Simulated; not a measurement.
The geometry has C3v symmetry (within 0.05 Å) and had no frequency check at the DFT level, so a distortion to lower symmetry isn't ruled out.

Z-matrix (Å, degrees):
```
P
B 1 1.9773
P 2 1.9795 1 109.04
B 3 1.9744 2 109.67 1 -60.64
H 4 1.2219 3 109.70 2 177.93
P 4 1.9507 5 108.23 3 116.60
H 6 1.4368 4 110.49 5 61.91
P 4 1.9572 5 112.13 6 123.23
H 8 1.4350 4 106.50 5 -61.37
B 8 1.9566 9 109.38 4 -120.79
H 10 1.2252 8 108.20 9 63.25
H 10 1.2252 11 116.01 8 121.79
B 8 1.9571 9 106.48 4 118.43
H 13 1.2219 8 112.10 9 61.37
P 13 1.9507 14 108.24 8 123.23
H 15 1.4368 13 110.49 14 -61.89
P 10 1.9599 11 109.94 12 125.52
H 17 1.4323 10 107.31 11 -64.46
B 17 1.9582 18 106.32 10 120.60
H 19 1.2231 17 111.43 18 -63.85
B 17 1.9583 18 106.31 19 118.81
H 21 1.2231 17 111.44 18 63.89
P 19 1.9583 20 111.42 17 -126.62
H 23 1.4323 19 106.30 20 63.89
P 21 1.9583 22 111.44 3 -116.67
H 25 1.4323 21 106.30 22 -63.91
B 25 1.9584 26 106.32 21 118.80
H 27 1.2231 25 111.45 26 63.89
B 23 1.9598 24 107.33 19 120.58
H 29 1.2253 23 109.97 24 64.41
H 29 1.2253 30 116.00 23 125.54
P 29 1.9567 30 108.22 31 121.75
H 32 1.4350 29 109.34 30 -63.20
B 32 1.9571 33 106.49 29 120.74
H 34 1.2219 32 112.11 33 -61.32
P 34 1.9507 35 108.24 32 -123.23
H 36 1.4367 34 110.48 35 61.88
B 32 1.9573 33 106.51 34 118.45
H 38 1.2219 32 112.11 33 61.36
P 38 1.9508 39 108.24 32 123.24
H 40 1.4367 38 110.48 39 -61.92
B 25 1.9599 26 107.33 21 -120.54
H 42 1.2253 25 110.01 26 -64.35
H 42 1.2253 43 116.00 25 -125.56
P 42 1.9567 43 108.23 44 -121.70
H 45 1.4350 42 109.35 43 63.10
B 45 1.9572 46 106.50 42 120.84
H 47 1.2219 45 112.12 46 -61.37
P 47 1.9509 48 108.26 45 -123.25
H 49 1.4368 47 110.51 48 61.93
B 45 1.9572 46 106.50 47 118.44
H 51 1.2219 45 112.11 46 61.34
P 51 1.9508 52 108.24 3 -116.61
H 53 1.4368 51 110.48 52 -61.91
B 53 1.9643 54 105.34 51 121.28
P 55 1.9561 53 112.18 54 59.90
H 56 1.4346 55 108.48 53 -62.45
B 56 1.9643 57 106.78 55 121.22
H 58 1.2194 56 111.32 57 59.32
P 58 1.9480 59 112.81 56 121.48
H 60 1.4305 58 108.90 59 53.94
H 60 1.4305 61 99.90 58 114.00
B 60 1.9389 61 111.42 62 117.79
H 63 1.2194 60 111.23 61 -55.22
P 58 1.9643 59 111.32 56 -116.96
H 65 1.4346 58 106.79 59 -59.36
B 65 1.9560 66 108.46 58 121.20
B 65 1.9643 66 106.80 58 -117.58
H 68 1.2194 65 111.32 66 59.34
P 68 1.9481 69 112.81 65 121.56
H 70 1.4305 68 108.89 69 -53.94
H 70 1.4305 71 99.90 68 -114.01
B 70 1.9389 71 111.43 72 -117.78
H 73 1.2195 70 111.26 71 55.23
B 56 1.9643 57 106.78 58 117.55
H 75 1.2194 56 111.32 57 -59.31
P 75 1.9480 76 112.81 56 -121.53
H 77 1.4305 75 108.86 76 -54.09
H 77 1.4305 78 99.90 75 -114.01
B 77 1.9389 78 111.38 79 -117.82
H 80 1.2195 77 111.24 78 55.37
P 75 1.9643 76 111.33 56 116.96
H 82 1.4345 75 106.78 76 59.30
B 82 1.9561 83 108.49 68 121.22
P 38 1.9743 39 109.70 40 116.60
P 13 1.9743 14 109.71 15 116.61
```
Charge 0, spin multiplicity 1.

What is the computed vertical ionisation energy (Delta-SCF), LUMO and HOMO (PBE-D3(BJ)/def2-SVP)?


- vertical ionisation energy (Delta-SCF): 6.61 eV
- LUMO: -2.27 eV
- HOMO: -5.11 eV
